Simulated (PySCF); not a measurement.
CH$_{8}$AlNO$_{2}$ (SMILES N.[CH3][Al]([OH])[OH]), singlet, geometry from GFN2-xTB (such geometries of metal compounds can be far from the true shape); CASSCF(8,7)/STO-3G (PySCF).

The PySCF input:
```python
from pyscf import gto, scf, mcscf
import numpy

mol = gto.M(
    atom='''
Al   -0.04280357    0.16547953    0.24851834
C     1.94998345    0.34699119    0.36126033
H     2.46980768   -0.60425939    0.47805862
H     2.23129149    0.94693241    1.22804869
H     2.39308796    0.84608536   -0.50088822
O    -0.76333468   -0.91970555    1.28086586
H    -1.07069956   -1.41923886    2.01930799
O    -0.88983997    1.47180845   -0.33334695
H    -1.26842010    2.31856082   -0.50361436
N    -0.24621763   -1.01713591   -1.48762723
H    -1.24889172   -1.13353074   -1.58149112
H     0.18586339   -1.92698506   -1.39009669
H     0.11342716   -0.55761740   -2.31438600
''',
    basis='sto-3g',
    verbose=4,
)

mf = scf.RHF(mol)
mf.kernel()
mc = mcscf.CASSCF(mf, 7, 8)
mc.fix_spin_(ss=0.0)
mc.kernel()
occ = numpy.linalg.eigvalsh(mc.fcisolver.make_rdm1(mc.ci, mc.ncas, mc.nelecas))[::-1]
ss = mc.fcisolver.spin_square(mc.ci, mc.ncas, mc.nelecas)[0]
print('natural occupations', occ.round(4), ' <S^2>', round(ss, 4))
```

What the program printed (banner, timings and long lists left out):

```
PySCF version 2.14.0

[INPUT] verbose = 4
[INPUT] num. atoms = 13
[INPUT] num. electrons = 50
[INPUT] charge = 0
[INPUT] spin (= nelec alpha-beta = 2S) = 0
[INPUT] symmetry False subgroup None
[INPUT] Mole.unit = angstrom
[INPUT] Symbol           X                Y                Z      unit          X                Y                Z       unit  Magmom
[...]
nuclear repulsion = 246.821616846725
number of shells = 25
number of NR pGTOs = 111
number of NR cGTOs = 37
basis = sto-3g
ecp = {}

******** <class 'pyscf.scf.hf.RHF'> ********
method = RHF
initial guess = minao
damping factor = 0
level_shift factor = 0
DIIS = <class 'pyscf.scf.diis.CDIIS'>
diis_start_cycle = 1
diis_space = 8
diis_damp = 0
SCF conv_tol = 1e-09
SCF conv_tol_grad = None
SCF max_cycles = 50
direct_scf = True
direct_scf_tol = 1e-13
Set gradient conv threshold to 3.16228e-05
Initial guess from minao.
init E= -482.716928663186
[...]
cycle= 1 E= -482.387555750322  delta_E= 0.329  |g|= 0.658  |ddm|= 4.02
[...]
cycle= 2 E= -482.545831476571  delta_E= -0.158  |g|= 0.0955  |ddm|= 1.05
[...]
cycle= 3 E= -482.54954584186  delta_E= -0.00371  |g|= 0.0204  |ddm|= 0.162
[...]
cycle= 4 E= -482.549756788519  delta_E= -0.000211  |g|= 0.0033  |ddm|= 0.0433
[...]
cycle= 5 E= -482.549762669446  delta_E= -5.88e-06  |g|= 0.000662  |ddm|= 0.00754
[...]
cycle= 6 E= -482.549762920293  delta_E= -2.51e-07  |g|= 0.000169  |ddm|= 0.00153
[...]
cycle= 7 E= -482.549762936581  delta_E= -1.63e-08  |g|= 2.47e-05  |ddm|= 0.000422
[...]
cycle= 8 E= -482.549762937043  delta_E= -4.61e-10  |g|= 5.48e-06  |ddm|= 7.68e-05
[...]
Extra cycle  E= -482.549762937069  delta_E= -2.63e-11  |g|= 2.39e-06  |ddm|= 1.37e-05
converged SCF energy = -482.549762937069

******** <class 'pyscf.mcscf.mc1step.CASSCF'> ********
CAS (4e+4e, 7o), ncore = 21, nvir = 9
max_cycle_macro = 50
max_cycle_micro = 4
conv_tol = 1e-07
conv_tol_grad = None
orbital rotation max_stepsize = 0.02
orbital rotation threshold for CI restart = 0.01
augmented hessian ah_max_cycle = 30
augmented hessian ah_conv_tol = 1e-12
augmented hessian ah_linear dependence = 1e-14
augmented hessian ah_level shift = 1e-08
augmented hessian ah_start_tol = 2.5
augmented hessian ah_start_cycle = 3
augmented hessian ah_grad_trust_region = 3
kf_trust_region = 3
kf_interval = 4
ci_response_space = 4
ci_grad_trust_region = 3
with_dep4 0
natorb = False
canonicalization = True
sorting_mo_energy = False
ao2mo_level = 2
internal_rotation = False
[...]
CASCI E = -482.552202422442  S^2 = 0.0000000
[...]
               |grad[o]|=0.000731  |grad[c]|=0.0196  |ddm|=0.00545  |maxRot[o]|=0.0684
macro iter  32 ( 12 JK    3 micro), CASSCF E = -482.591447482997  dE =  6.54824175e-05  S^2 = 0.0000000
               |grad[o]|=0.000948  |grad[c]|=0.0105  |ddm|=0.00467  |maxRot[o]|=0.041
macro iter  33 ( 21 JK    4 micro), CASSCF E = -482.591464665303  dE = -1.71823058e-05  S^2 = 0.0000000
               |grad[o]|=0.000978  |grad[c]|=0.00364  |ddm|=0.000854  |maxRot[o]|=0.0145
macro iter  34 (  7 JK    2 micro), CASSCF E = -482.591523530366  dE = -5.88650632e-05  S^2 = 0.0000000
               |grad[o]|=0.000673  |grad[c]|=0.00618  |ddm|=0.00189  |maxRot[o]|=0.0383
macro iter  35 ( 19 JK    4 micro), CASSCF E = -482.591517197331  dE =  6.33303534e-06  S^2 = 0.0000000
               |grad[o]|=0.000396  |grad[c]|=0.00482  |ddm|=0.00121  |maxRot[o]|=0.028
macro iter  36 ( 21 JK    4 micro), CASSCF E = -482.591529555759  dE = -1.23584283e-05  S^2 = 0.0000000
               |grad[o]|=0.000702  |grad[c]|=0.00171  |ddm|=0.00044  |maxRot[o]|=0.015
macro iter  37 ( 21 JK    4 micro), CASSCF E = -482.591529973085  dE = -4.17325964e-07  S^2 = 0.0000000
               |grad[o]|=0.000269  |grad[c]|=0.00136  |ddm|=0.000286  |maxRot[o]|=0.0407
macro iter  38 (  7 JK    2 micro), CASSCF E = -482.591540417767  dE = -1.04446819e-05  S^2 = 0.0000000
               |grad[o]|=0.000295  |grad[c]|=0.00101  |ddm|=0.000481  |maxRot[o]|=0.0248
macro iter  39 (  9 JK    2 micro), CASSCF E = -482.591540890349  dE = -4.72582087e-07  S^2 = 0.0000000
               |grad[o]|=0.000205  |grad[c]|=9.47e-05  |ddm|=0.000306  |maxRot[o]|=0.00317
macro iter  40 (  5 JK    1 micro), CASSCF E = -482.591541002457  dE = -1.12108182e-07  S^2 = 0.0000000
               |grad[o]|=3.18e-05  |grad[c]|=0.000229  |ddm|=7.97e-05  |maxRot[o]|=0.00273
macro iter  41 (  3 JK    1 micro), CASSCF E = -482.591541017706  dE = -1.52487587e-08  S^2 = 0.0000000
               |grad[o]|=3.31e-05  |grad[c]|=9.15e-05  |ddm|=4.19e-05  |maxRot[o]|=0.000908
1-step CASSCF converged in  41 macro (668 JK 137 micro) steps
CASSCF canonicalization
Density matrix diagonal elements [1.99672989 1.98872398 1.98363686 1.98229974 0.01893147 0.00976409
 0.01991397]
CASSCF energy = -482.591541017706
CASCI E = -482.591541017706  E(CI) = -16.8541719786960  S^2 = 0.0000000
natural occupations [1.9974 1.9932 1.9826 1.9789 0.021  0.0197 0.0072]  <S^2> 0.0
```
